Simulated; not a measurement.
Problem. Species: the lawrencium ion Lr2+. Configuration: [Xe] 4f14 5d10 5f14 6p6 7s1 6d2 (not the ground configuration). Calculated with a radial shooting solver on a logarithmic mesh with Libxc functionals: scalar-relativistic Kohn-Sham, SCAN, spin-polarised, spherical densities, finite nucleus; open shells are filled with parallel spins first (spin-orbit coupling, left out, can overturn this in heavy ions); meta-GGA in the generalised Kohn-Sham scheme; Fermi nuclear charge, rms radius 5.95 fm (estimated from 0.836 A^(1/3) + 0.57 fm). Some entries of the table are withheld. Estimate them.

orbital,occ.,eigenvalue (eV),<r^2> (bohr^2),<1/r> (bohr^-1)
1s up,1,-153929.0,0.0001868,153.0
1s down,1,-153929.0,0.0001868,153.0
2s up,1,-30181.47,0.002745,36.18
2s down,1,-30181.43,0.002745,36.18
2p up,3,-23905.51,0.002640,28.00
2p down,3,-23905.47,0.002640,28.00
3s up,1,-7921.564,0.01766,13.15
3s down,1,-7921.559,0.01766,13.15
3p up,3,-6217.697,0.01998,10.90
3p down,3,-6217.689,0.01998,10.90
3d up,5,-4989.125,0.01687,9.949
3d down,5,-4989.099,0.01687,9.949
4s up,1,-2173.528,0.07966,5.757
4s down,1,-2173.481,0.07966,5.757
4p up,3,-1618.598,0.09635,4.894
4p down,3,-1618.559,0.09635,4.894
4d up,5,-1148.065,0.1042,4.404
4d down,5,-1148.013,0.1042,4.404
4f up,7,-682.8529,0.09731,4.058
4f down,7,-682.8007,0.09730,4.058
5s up,1,-529.1579,0.3216,2.671
5s down,1,-529.0730,0.3217,2.671
5p up,3,-350.5126,0.4178,2.256
5p down,3,-350.4603,0.4176,2.256
5d up,5,-186.6003,0.5574,1.905
5d down,5,-186.5004,0.5563,1.906
6p up,3,-53.9467,2.397,0.8851
6p down,3,-52.3494,2.329,0.8960
5f up,7,-37.1696,1.104,(1)
5f down,7,-36.7299,1.075,(2)
7s up,1,-21.2709,8.658,0.4533
6d up,2,-19.8233,5.448,0.5793

Solution. 
(1) 5f up <1/r> (bohr^-1): 1.375
(2) 5f down <1/r> (bohr^-1): 1.386

The run behind this took 0.43 s on one thread (processor not recorded).
